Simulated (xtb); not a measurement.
Bi(F)2(Et) (C2H5BiF2), SMILES C[CH2][Bi]([F])[F]. All values are semi-empirical tight-binding results from xtb (GFN2-xTB unless named), good for trends rather than for accurate numbers. The structure is a stationary point at GFN2-xTB. The structure was generated by enumeration; whether it is a known compound was not checked. Other conformers were not sampled.

For metal compounds this method's bond lengths and energies can be far off.

```json
{
  "orbital_gap": "5.58 eV",
  "zero_point_energy": "42.2 kcal/mol",
  "G − E(el) at 298.15 K (modified RRHO)": "20.9 kcal/mol"
}
```
